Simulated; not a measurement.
Two structures of C2H6Cl2OSn, singlet, reached by relaxing down either side of one saddle point (PBE0-D4/def2-TZVP). Energies are electronic, without zero-point energy. Basis: def2-TZVPP and def2-QZVPP; cores frozen in the correlated methods. Filled d shells of the heavier atoms are correlated. Core potentials replace the inner electrons of the atoms past krypton. The def2 sets are not built for correlating such inner shells, so the correlated values are less sure here. Extrapolation: Hartree–Fock as exp(−7.88 √X), correlation as X^−2.97. First:

```
12
angstrom
Sn -0.5304 0.4839 0.0991
O 0.9419 -0.7734 -0.0349
C 1.8724 -0.9245 1.0168
C -1.7011 0.4202 -1.6557
H -1.1612 -0.1655 -2.3986
Cl -1.7124 -0.0610 2.0212
Cl 0.3984 2.5704 0.5147
H 2.4140 0.0061 1.2215
H 2.5968 -1.6830 0.7105
H 1.3929 -1.2607 1.9432
H -1.8555 1.4364 -2.0137
H -2.6558 -0.0489 -1.4244
```

Second:

Sn1  (-0.994, 1.128, 0.118)
O2  (0.835, -0.189, -0.210)
C3  (1.571, -0.992, 0.712)
C4  (-1.691, 0.246, -1.572)
H5  (0.397, -0.703, -0.915)
Cl6  (-1.308, 0.269, 2.268)
Cl7  (0.358, 2.990, 0.456)
H8  (1.973, -0.318, 1.465)
H9  (2.392, -1.485, 0.190)
H10  (0.927, -1.729, 1.194)
H11  (-1.803, 0.997, -2.359)
H12  (-2.657, -0.216, -1.347)
(Å)

Which bonds change from the first to the second?

C₂H₆Cl₂OSn ([CH3][O][Sn]([CH3])([Cl])[Cl]) → CH₂Cl₂Sn ([CH2][Sn]([Cl])[Cl]) + CH₄O ([CH3][OH]) (still joined by a long Sn–O bond); bonds formed: O2–H5; bonds broken: C4–H5; bonds weakened to dative contacts: Sn1–O2.

Give the saddle point's structure and its height above each. (An estimate is asked for; the value comes from the calculation.)

The calculation gives: 2.469 eV above the first and 0.179 eV above the second (CCSD(T) at an estimated basis limit (MP2 extrapolated from triple and quadruple zeta, plus CCSD(T) − MP2 in triple zeta)).
```
12
angstrom
Sn -0.8888 1.1962 0.2318
O 0.8300 -0.0592 -0.1907
C 1.4620 -1.0456 0.6092
C -1.3916 0.1061 -1.4629
H 0.0998 -0.3777 -0.9540
Cl -1.2967 0.5049 2.4140
Cl 0.1365 3.2578 0.4617
H 1.9840 -0.5491 1.4271
H 2.1877 -1.5877 0.0008
H 0.7359 -1.7479 1.0274
H -1.5618 0.7725 -2.3118
H -2.2969 -0.4704 -1.2528
```

No T1 diagnostic of these runs exceeds 0.014. The restricted Hartree–Fock reference is unstable towards an unrestricted one at one or more of these structures. The start structure is not quite a true minimum (one mode of 32i cm⁻¹).

Labels in which every atom is bracketed show which atoms are joined, not bond orders.

For scale, one of the runs: CCSD(T)/def2-TZVPP, 311 basis functions, launched by `dft run in.yaml --threads 2 --pin off --events-out ev --progress --plain --max-ram 32768MiB --backend cuda --devices 0, --max-vram 18GiB`. Hardware: 2 CPU threads of an AMD EPYC 7R13 and a share of one NVIDIA H100, shared host. Wall time 25 s; peak host memory 0.93 GiB.
